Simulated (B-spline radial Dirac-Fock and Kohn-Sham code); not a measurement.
# Core-level shifts of actinium with charge state

Level of theory: Dirac-Fock energy differences between relaxed states, corrected for Breit and QED terms; a radial atomic solver. Each ion is free and in its tabulated ground configuration. Correlation energy is missing from these numbers.

Reference: Ac⁴²⁺, [Kr] 4d10 4f1, with 1s 108595.3 eV, 3p1/2 6483.1 eV, 3p3/2 5731.2 eV, 4s 2905.8 eV, 4p3/2 2523.1 eV, Kα1 (K-L3) 90880.0 eV, Kβ1 (K-M3) 102864.1 eV, Lℓ (L3-M1) 10888.7 eV. Shifts from it, in eV (a dash: the subshell is empty, belongs to an open shell averaged over j, or its hole state is left out as unreliable):

| ion | configuration | 1s | 3p1/2 | 3p3/2 | 4s | 4p3/2 | Kα1 | Kβ1 | Lℓ |
| --- | --- | --- | --- | --- | --- | --- | --- | --- | --- |
| Ac⁴³⁺ | [Kr] 4d10 | +85.5 | +86.9 | +85.8 | +71.1 | +68.4 | -2.05 | -0.29 | +0.91 |
| Ac⁴⁴⁺ | [Kr] 4d9 | +179.2 | +171.3 | +168.8 | +138.7 | +133.2 | -0.69 | +10.44 | +9.52 |
| Ac⁴⁵⁺ | [Kr] 4d8 | +274.1 | +256.6 | +252.6 | +206.9 | +198.6 | +0.75 | +21.52 | +18.40 |
| Ac⁴⁶⁺ | [Kr] 4d7 | +370.2 | +342.8 | +337.3 | +275.7 | +264.5 | +2.25 | +32.95 | +27.55 |

Over this range K (1s) moves by +370.2 eV and Kα1 by +2.3 eV: a line is a difference of two levels that shift in the same direction.

Values without a named source are computed, but for edge energies of neutral atoms, which are taken from tables.
